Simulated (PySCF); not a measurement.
## A small calculation by hand: chemical shift, span and skew from a shielding tensor

Ga2(mu-OMe)2(F)4 (C2H6F4Ga2O2), SMILES [F][Ga]([O]C)[F].[F][Ga]([O]C)[F] (of the two monomers; the molecule is their bridged dimer), neutral, multiplicity 1. Atoms are numbered in the order given.

```xyz
16

Ga     0.0000     0.0000     1.4465
Ga     0.0000     0.0000    -1.4465
O     -0.5772    -1.1154     0.0000
C     -0.5813    -2.5525     0.0000
H     -0.0566    -2.9198     0.8938
H     -1.6198    -2.9148     0.0000
H     -0.0566    -2.9198    -0.8938
F      1.2396    -0.8562     2.3372
F     -1.2396     0.8562     2.3372
O      0.5772     1.1154     0.0000
C      0.5813     2.5525     0.0000
H      0.0566     2.9198    -0.8938
H      0.0566     2.9198     0.8938
H      1.6198     2.9148     0.0000
F      1.2396    -0.8562    -2.3372
F     -1.2396     0.8562    -2.3372
```

Geometry: B3LYP-D3(BJ)/def2-SVP. The isomer is the one that the SMILES or the coordinates give; other isomers of the formula were not compared. One conformer was computed; it need not be the lowest.

GIAO shieldings from B3LYP/pcSseg-1 (PySCF), non-relativistic, no solvent. The symmetric part of the tensor of F8 has the principal values 348.7, 376.0, 446.2 ppm. The same nucleus in CFCl3 has σ = 161.7 ppm at this level (PySCF, at its B3LYP-D3(BJ)/def2-TZVP geometry).

Problem. Work out the isotropic shielding, the ¹⁹F shift against CFCl3, the span and the skew.

Solution. 
σ(iso) = (σ11 + σ22 + σ33)/3 = 390.3 ppm. δ = σ(ref) − σ(iso) = 161.7 − (390.3) = -228.6 ppm.
Span Ω = σ33 − σ11 = 97.5 ppm. Skew κ = 3(σ(iso) − σ22)/Ω = 0.44. Tumbling in solution averages the tensor to δ; in a static solid the shielding alone would spread this spin-1/2 line over Ω.
